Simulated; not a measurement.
Values are calculated unless marked as measured or tabulated.
Species: the nobelium ion No8+. Configuration: [Rn] 5f8.

Code: a radial shooting solver on a logarithmic mesh with Libxc functionals. Model: scalar-relativistic Kohn-Sham, r2SCAN, spin-polarised, spherical densities, finite nucleus; open shells are filled with parallel spins first (spin-orbit coupling, left out, can overturn this in heavy ions); meta-GGA in the generalised Kohn-Sham scheme; Fermi nuclear charge, rms radius 5.9 fm (estimated from 0.836 A^(1/3) + 0.57 fm).

Energy parts (hartree):
| part | energy |
|---|---|
| total | -36529.3141 |
| kinetic | 45152.5591 |
| electron-nucleus | -94033.9189 |
| Hartree | 12918.1884 |
| exchange-correlation | -566.1428 |

Orbitals (lengths in bohr, moments of r in powers of bohr; r(max) is where P^2 peaks; r(90%) holds 90 % of the orbital's charge):
orbital  occ.  eigenvalue (hartree)   <1/r>      <r^2>  r(90%)    r(max)
1s up       1             -5521.016   149.8  0.0001927  0.0218  0.006631
1s down     1             -5521.017   149.8  0.0001927  0.0218  0.006631
2s up       1             -1081.319   35.42   0.002837  0.0765   0.04083
2s down     1             -1081.318   35.42   0.002837  0.0765   0.04083
2p up       3             -861.6985   27.63   0.002707  0.0770   0.03612
2p down     3             -861.6975   27.63   0.002707  0.0770   0.03612
3s up       1             -286.1580   12.90    0.01823   0.186    0.1165
3s down     1             -286.0948   12.90    0.01822   0.186    0.1165
3p up       3             -226.4274   10.76    0.02051   0.199    0.1220
3p down     3             -226.3590   10.76    0.02050   0.199    0.1220
3d up       5             -182.5866   9.829    0.01728   0.188    0.1005
3d down     5             -182.5338   9.830    0.01728   0.188    0.1005
4s up       1             -81.13270   5.653    0.08227   0.386    0.2583
4s down     1             -81.10500   5.650    0.08232   0.386    0.2584
4p up       3             -61.64999   4.824    0.09909   0.426    0.2812
4p down     3             -61.63434   4.822    0.09911   0.426    0.2812
4d up       5             -44.85958   4.343     0.1071   0.450    0.2836
4d down     5             -44.83789   4.342     0.1071   0.450    0.2837
4f up       7             -28.14913   3.999     0.1004   0.450    0.2422
4f down     7             -28.09801   3.998     0.1003   0.450    0.2424
5s up       1             -22.77534   2.616     0.3333   0.768    0.5248
5s down     1             -22.60930   2.630     0.3310   0.765    0.5234
5p up       3             -16.50459   2.223     0.4282   0.875    0.5880
5p down     3             -16.28243   2.235     0.4257   0.873    0.5861
5d up       5             -10.61484   1.896     0.5583    1.01    0.6505
5d down     5             -10.36479   1.903     0.5579    1.01    0.6484
5f up       7              -5.05680   1.474     0.8898    1.32    0.7500
5f down     1              -4.81989   1.462     0.9148    1.35    0.7505
6s up       1              -6.91705   1.210      1.380    1.56     1.056
6s down     1              -6.75860   1.189      1.414    1.58     1.063
6p up       3              -5.12214  0.9978      1.918    1.84     1.236
6p down     3              -5.02235  0.9798      1.967    1.87     1.247

The highest occupied level is 5f down at -131.16 eV. Spin moment in Bohr magnetons: 6. The spin density at the nucleus is -24.1 e/bohr^3 (1s 0.2, 2s -5.0, 3s -81.4, 4s 103.1, 5s -261.0, 6s 219.9). The density falls to 0.001 e/bohr^3 at r = 2.71 bohr. Summed over all electrons, <r^2> = 33.99 bohr^2, which gives a Langevin (diamagnetic) susceptibility term of -26.9 x 10^-6 cm^3/mol. The electron density at the nucleus is 1.636e+07 e/bohr^3 (large components only).

The run behind this took 0.32 s of wall time on one thread (processor not recorded).
